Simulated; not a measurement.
Ac75+, 14 electrons, occupied as [Ne] 3s2 3p2.

All-electron calculation, scalar-relativistic Kohn-Sham, exchange-only LDA, spin-polarised, spherical densities, point nucleus; open shells are filled with parallel spins first (spin-orbit coupling, left out, can overturn this in heavy ions). Program: a radial shooting solver on a logarithmic mesh with Libxc functionals.

Energy parts (hartree):
total: -18304.6792
kinetic: 22246.8364
electron-nucleus: -41766.5935
Hartree: 1398.2874
exchange: -183.2095

Orbitals (lengths in bohr, moments of r in powers of bohr; <r^-3> diverges for s and p1/2; r(max) is where P^2 peaks):
orbital  occ.  eigenvalue (hartree)    r(max)  <r^-3>       <r^4>      <r>
1s up       1             -4190.526  0.008608       -   2.323e-07  0.01432
1s down     1             -4190.127  0.008608       -   2.323e-07  0.01432
2s up       1             -971.8758   0.05051       -  0.00003075  0.05958
2s down     1             -971.5263   0.05052       -  0.00003070  0.05956
2p up       3             -856.7259   0.04270   42360  0.00002661  0.05487
2p down     3             -856.2990   0.04271   42360  0.00002656  0.05485
3s up       1             -393.0420    0.1371       -   0.0008374   0.1446
3s down     1             -391.8192    0.1371       -   0.0008392   0.1446
3p up       2             -359.7357    0.1371   12200   0.0008956   0.1449
3p down     0             -358.5206    0.1371   12200   0.0008982   0.1450

The highest occupied level is 3p up at -9788.9 eV. Summed over all electrons, <r^2> = 0.1274 bohr^2, which gives a Langevin (diamagnetic) susceptibility term of -0.101 x 10^-6 cm^3/mol. Spin moment in Bohr magnetons: 2.

The run behind this took 0.12 s of wall time on one thread (processor not recorded).
